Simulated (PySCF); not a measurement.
Ranking problems on computed properties.

All species are isolated and taken at one optimised geometry, non-relativistic unless stated. Electronic properties by PySCF.

Dipoles, sizes and rotational constants follow the conformer. The torsions of the flexible species, by atom-mapped SMILES:
- `[cH:1]1[cH:2][c:3]2[n-:4][n:5][n:6][c:7]2[cH:8][c:9]1[CH:10]1[CH2:11][CH2:12]1`: C8–C9–C10–C11 -36°
- `[NH2:1][CH2:2][CH2:3][N:4]([SiH3:5])[SiH3:6]`: N1–C2–C3–N4 -176°, C2–C3–N4–Si5 -79°, H–N1–C2–C3 -61°, H–N1–C2–C3 180°
- `[CH2:1]=[CH:2][P:3]=[C:4]=[C:5]([F:6])[CH:7]([CH3:8])[CH3:9]`: C1–C2–P3–C4 180°, C4–C5–C7–C8 -117°
- `[CH3:1][O:2][c:3]1[cH:4][n:5]([CH3:6])[cH:7][c:8]1[Cl:9]`: C1–O2–C3–C4 0°
- `[CH3:1][c:2]1[cH:3][cH:4][n:5]([CH2:6][C:7]([F:8])([F:9])[F:10])[n:11]1`: C4–N5–C6–C7 71°, N5–C6–C7–F8 58°

The conformers of `N#C[C@@H]1C[C@@H](F)C[C@H]1F`, `C=C[C@H]1O[SiH2][SiH2]OC1=O`, `C=C(C)P1CCC=C1F` and `[SiH3][C@@H]1CC[C@H](Cl)C1` aren't listed.

(1) Rank by smallest rotational constant, lowest first (GFN2-xTB).
A. `COC1=CN(C)C=C1Cl`
B. `C1=CC2=C(C=C1C1CC1)N=N[N-]2`
C. `NCCN([SiH3])[SiH3]`
D. `C=CP=C=C(F)C(C)C`

(2) Give the two extremes of that set in cm⁻¹.

(3) Rank by HOMO energy, highest first (PBE0/pcSseg-1 at GFN2-xTB geometries).
A. `CC1=NN(CC(F)(F)F)C=C1`
B. `C=C[C@H]1O[SiH2][SiH2]OC1=O`
C. `C=CP=C=C(F)C(C)C`
D. `NCCN([SiH3])[SiH3]`
E. `N#C[C@@H]1C[C@@H](F)C[C@H]1F`
F. `C=C(C)P1CCC=C1F`
G. `[SiH3][C@@H]1CC[C@H](Cl)C1`

(4) By how much do the two ends of that ranking differ?

(5) Rank by dipole moment, highest first (PBE0/pcSseg-1 at GFN2-xTB geometries).
A. `C=CP=C=C(F)C(C)C`
B. `COc1cn(C)cc1Cl`
C. `c1cc2cccc(c2cc1)Cl`
D. `NCCN([SiH3])[SiH3]`

(6) Rank by HOMO–LUMO gap, highest first (PBE0/pcSseg-1 at GFN2-xTB geometries).
A. `CC1=NN(CC(F)(F)F)C=C1`
B. `C=CP=C=C(F)C(C)C`
C. `C=C[C@H]1O[SiH2][SiH2]OC1=O`
D. `COc1cn(C)cc1Cl`

(7) Give the two extremes of that set in kcal/mol.

## Answers

(1) B (0.510 GHz), D (0.570 GHz), A (0.706 GHz), C (1.033 GHz).

(2) `c1cc2[n-]nnc2cc1C1CC1`: 0.0170 cm⁻¹; `NCCN([SiH3])[SiH3]`: 0.0344 cm⁻¹.

(3) F (-6.56 eV), D (-6.78 eV), C (-7.08 eV), A (-7.24 eV), B (-7.46 eV), G (-8.05 eV), E (-9.28 eV).

(4) By 2.72 eV, between `C=C(C)P1CCC=C1F` and `N#C[C@@H]1C[C@@H](F)C[C@H]1F`.

(5) B (4.64 D), A (1.98 D), C (1.67 D), D (1.45 D).

(6) A (7.46 eV), D (6.73 eV), C (6.10 eV), B (5.09 eV).

(7) `C=CP=C=C(F)C(C)C`: 117 kcal/mol; `Cc1ccn(CC(F)(F)F)n1`: 172 kcal/mol.

Time and hardware: 10 timed runs behind this (PBE0/pcSseg-1 NMR shielding; inputs of 16 to 20 atoms) took 16 s to 3.3 min of wall time each (median 57 s), on one thread of various AMD EPYC, Arm Neoverse and Intel Xeon processors (where recorded). Some hosts were shared with other jobs.
